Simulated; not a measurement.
`N#C[CH2][AlH2]` + `N[SiH2][GeH3]` → `[AlH2][NH][SiH2][GeH3]` + `CC#N` at 298.15 K and 1 bar (ligand exchange at the Al–C bond).

Calculated with an electronic-structure code (gas phase, PBE0-D4/def2-TZVP geometries, no zero-point term in ΔE). CCSD(T)/CBS is the MP2 limit (def2-TZVPP, def2-QZVPP) plus CCSD(T) − MP2 in def2-TZVPP, frozen cores. This one scheme is used for every species. For Ge outer-core shells are correlated without core-valence functions, which leaves a few kJ/mol of doubt a bond. Scalar relativity is left out up to krypton. Each species was taken in one conformer, which may not be the lowest.

```
                 species  CCSD(T)/CBS energy (Eh)  H − E (kJ/mol)  S (J/(mol·K))
        `N#C[CH2][AlH2]`               -375.19563           144.8          316.8
         `N[SiH2][GeH3]`              -2424.12162           193.9          339.7
`[AlH2][NH][SiH2][GeH3]`              -2666.76326           210.0          390.3
                  `CC#N`               -132.59492           131.1          242.3
```

H − E and S are ideal-gas, rigid-rotor, harmonic terms from PBE0-D4/def2-TZVP, for one conformer and one mirror image of each species. 1 Eh = 2625.50 kJ/mol, R = 8.31446 J/(mol·K).

Task: By hand: ΔE, ΔH, ΔS and ΔG.

Result: ΔE = (-2666.76326) + (-132.59492) − (-375.19563) − (-2424.12162) = -0.04093 Eh = -107.5 kJ/mol. Δ(H − E) = 210.0 + 131.1 − 144.8 − 193.9 = 2.4, so ΔH = -105.1 kJ/mol. ΔS = 390.3 + 242.3 − 316.8 − 339.7 = -23.9 J/(mol·K). ΔG = -105.1 − 298.15 × (-23.9)/1000 = -98.0 kJ/mol.

Task: By hand: the equilibrium constant, and the temperature at which ΔG would vanish if ΔH and ΔS stayed fixed.

Result: log₁₀ K = −ΔG/(RT ln 10) = 17.2. ΔG = 0 at ΔH/ΔS = 4397 K, far beyond where these terms or the molecules hold.

ΔH outweighs TΔS. A doubt of 5 kJ/mol in ΔE shifts log₁₀ K by 0.9 here. Other conformers and mirror images would add mixing entropy, several J/(mol·K) or more a flexible species. Modes under 60 cm⁻¹, often nearly free rotors, make the harmonic entropy too high. These are equilibria of isolated gas molecules and say nothing of rates. Largest T1 diagnostic: 0.013 (customary marks: 0.02 for closed shells, 0.045 for open ones).

Wall times of runs on species here (6 to 12 atoms): PBE0-D4/def2-TZVPP single point (4 runs), 0.55 to 4 s each on 2 to 4 threads; MP2/def2-QZVPP single point (3 runs), 12 to 36 s each on 2 to 4 threads; PBE0-D4/def2-TZVP relaxation (4 runs), 2.1 to 63 s each on 2 to 4 threads; CCSD(T)/def2-QZVPP single point, 35 s on 4 threads; CCSD(T)/def2-TZVPP single point (4 runs), 3.1 s to 2.3 min each on 2 to 4 threads; PBE0-D4/def2-TZVP vibrational analysis (4 runs), 12 s to 3.2 min each on 2 to 4 threads. They ran on various Arm Neoverse and Intel Xeon processors (where recorded). Some hosts were shared, and the program was a development build.
